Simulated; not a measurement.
Results of a calculation; reference values are marked as such.
Q: The mean radii <r> (bohr) of the occupied orbitals of an atom or ion are listed with their occupations. Level of theory: scalar-relativistic Kohn-Sham, LDA (Slater exchange, Perdew-Wang correlation), spin-polarised, spherical densities, point nucleus (a radial shooting solver on a logarithmic mesh with Libxc functionals).

| orbital | occ. | <r> |
|---|---|---|
| 1s up | 1 | 0.01177 |
| 1s down | 1 | 0.01177 |
| 2s up | 1 | 0.04938 |
| 2s down | 1 | 0.04938 |
| 2p up | 3 | 0.04748 |
| 2p down | 3 | 0.04748 |
| 3s up | 1 | 0.1267 |
| 3s down | 1 | 0.1267 |
| 3p up | 3 | 0.1327 |
| 3p down | 3 | 0.1327 |
| 3d up | 5 | 0.1209 |
| 3d down | 5 | 0.1209 |
| 4s up | 1 | 0.2551 |
| 4s down | 1 | 0.2551 |
| 4p up | 3 | 0.2718 |
| 4p down | 3 | 0.2718 |
| 4d up | 4 | 0.2702 |
| 5d up | 1 | 0.4736 |

Name the element and its charge. Open shells, if any, are filled with parallel spins first.

A: Z = 101, mendelevium, charge +60: Md60+ in [Kr] 4d4 5d1. The 1s radius gives Z: for a bare nucleus <r> = (2 gamma + 1)/(2Z) with gamma = sqrt(1 - (Z/c)^2), 0.01164 bohr for Z = 101, and screening makes it slightly larger (0.01177 here). The occupations add up to 41, and the charge is Z minus that.

Time and hardware: the calculation behind this needed 0.23 s of wall time on one thread (processor not recorded).
